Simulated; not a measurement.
Nb V, configuration [Ar] 3d10 4s1 4p6 4d2 (not the ground configuration).

Method: scalar-relativistic Kohn-Sham, PBE, spin-polarised, spherical densities, finite nucleus; open shells are filled with parallel spins first (spin-orbit coupling, left out, can overturn this in heavy ions); Fermi nuclear charge, rms radius 4.324 fm; computed with a radial shooting solver on a logarithmic mesh with Libxc functionals.

Energy parts (eV):
part                       energy
total                 -103794.996
kinetic                106871.453
electron-nucleus      -248223.652
Hartree                 40745.665
exchange-correlation    -3188.462

Orbitals (lengths in bohr, moments of r in powers of bohr; r(90%) holds 90 % of the orbital's charge):
| orbital | occ. | eigenvalue (eV) | r(90%) |
|---|---|---|---|
| 1s up | 1 | -18860.17 | 0.0646 |
| 1s down | 1 | -18859.96 | 0.0646 |
| 2s up | 1 | -2682.670 | 0.244 |
| 2s down | 1 | -2682.228 | 0.244 |
| 2p up | 3 | -2400.957 | 0.224 |
| 2p down | 3 | -2400.583 | 0.224 |
| 3s up | 1 | -490.2555 | 0.655 |
| 3s down | 1 | -489.8439 | 0.655 |
| 3p up | 3 | -398.1573 | 0.674 |
| 3p down | 3 | -397.7104 | 0.673 |
| 3d up | 5 | -247.6689 | 0.693 |
| 3d down | 5 | -247.1045 | 0.692 |
| 4s up | 1 | -107.2286 | 1.63 |
| 4s down | 0 | -104.2024 | 1.63 |
| 4p up | 3 | -82.3011 | 1.81 |
| 4p down | 3 | -79.2399 | 1.82 |
| 4d up | 2 | -46.2291 | 2.37 |
| 4d down | 0 | -43.4287 | 2.42 |

The highest occupied level is 4d up at -46.229 eV. The configuration is held as typed, so some empty levels lie below it. Spin moment in Bohr magnetons: 3.

Cost: the calculation behind this took 0.26 s on one thread (processor not recorded).
